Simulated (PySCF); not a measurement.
Te(F)(Et) (C2H5FTe), SMILES F[Te]CC.

Geometry optimised at PBE0-D3(BJ)/def2-SVP. The def2 effective core potentials stand for the cores of Te; spin–orbit coupling is left out. The values are those of a single conformer.

Two levels are set side by side: PBE/def2-TZVP (PySCF) and PBE0/def2-TZVP (PySCF). Same geometry, gas phase. Differences are taken from unrounded values.

```json
[
 {"quantity": "orbital gap (eV)", "PBE0": "3.98", "PBE": "1.96", "PBE minus PBE0": "-2.01"},
 {"quantity": "highest occupied level (eV)", "PBE0": "-6.17", "PBE": "-5.03", "PBE minus PBE0": "1.13"},
 {"quantity": "lowest empty level (eV)", "PBE0": "-2.19", "PBE": "-3.07", "PBE minus PBE0": "-0.88"},
 {"quantity": "dipole moment (D)", "PBE0": "2.78", "PBE": "2.60", "PBE minus PBE0": "-0.18"},
 {"quantity": "mean polarisability (bohr³)", "PBE0": "60.6", "PBE": "62.4", "PBE minus PBE0": "1.8"}
]
```

Without exact exchange PBE keeps part of each electron's self-repulsion, which lifts occupied levels and narrows the gap. Differences between two approximate levels are no errors against the true value.

Rough cost on one machine, each run with all the roots and properties that it gave: PBE0 against PBE within a factor of 2.
